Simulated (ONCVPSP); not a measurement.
Building the ONCV potential for nobelium (No) (PBE, scalar-relativistic).

No, optimised norm-conserving Vanderbilt (ONCV), made with ONCVPSP 4.0.1 (PBE, scalar-relativistic). Core [Rn], reference 5f14 6d1 7s1. Waves: 7s: rc 3.20 bohr, ncon 4, nbas 7, qcut 2 1/bohr, 2 projectors, debl 2.3 Ha; p scattering state at 0.37 Ha: rc 2.70 bohr, ncon 3, nbas 7, qcut 2.8 1/bohr, 2 projectors, debl 1.1 Ha; 6d: rc 3.00 bohr, ncon 3, nbas 7, qcut 3.6 1/bohr, 2 projectors, debl 0.5 Ha; 5f: rc 1.25 bohr, ncon 4, nbas 8, qcut 11.2 1/bohr, 2 projectors, debl 0.9 Ha. Local part: polynomial inside 1.25 bohr (lpopt 5, dvloc0 0 Ha). Core correction: Teter function, fcfact 2.75, rcfact 1.2.

All-electron outer shells of the reference configuration (PBE, scalar-relativistic, ld1.x):

| shell | level (eV) | outermost node (bohr) | outermost maximum (bohr) |
| --- | --- | --- | --- |
| 6p | -26.06 | 0.73 | 1.35 |
| 5f | -6.23 | 0.36 | 0.79 |
| 7s | -4.52 | 1.45 | 3.08 |
| 6d | -0.65 | 0.88 | 2.46 |

**Question.** Does the generator finish with these settings?

**Answer.** Yes, a potential is produced and its reference levels are reproduced.

**Question.** Estimate the cutoffs (Ha) at which the residual kinetic energy of the hardest occupied pseudo-wave falls to 1 and 0.1 mHa per electron.

**Answer.** 62 Ha and 156 Ha.

**Question.** Does the potential have ghost states?

**Answer.** Ghosts flagged at negative energy: s at -169.9 eV, p at -15.9 eV; GHOST(+) flagged for s at 43.2 eV, d at 73.1 eV, p at 99.6 eV. A true bound ghost makes a file unfit for plane-wave use.

**Question.** Which valence shell sets the plane-wave cutoff?

**Answer.** 5f: 62 Ha for 1 mHa per electron, against 5 Ha for 6d.

Its largest configuration-test error is +13 meV (5f14 6d0 7s2). 2 of 4 tests not solved or not reliable.

The ONCVPSP run behind this took 6.4 s of wall time on one thread (processor not recorded).
